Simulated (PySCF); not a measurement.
**Electron correlation in At (astatine, neutral)**

[Xe] 4f14 5d10 6s1 6p6, 2S determinant (an excited configuration). Computed with PySCF 2.14 in aug-cc-pVTZ-PP with one added diffuse shell each of d, f type with ECP60MDF (6s5p5d3f, 67 functions), with a scalar-relativistic core potential. Frozen: 5s2 5p6 5d10; 7 electrons correlated.

```
  level  correlation energy (mhartree)
   CCSD                        -217.73
    (T)                        -137.04
CCSD(T)                        -354.77
```

Diagnostics: T1 = 0.024, D1 = 0.0431, largest double amplitude 0.506.

Task: Is a single reference adequate?

Result: Not fully. A double-excitation amplitude exceeds 0.15, a sign of near-degeneracy.
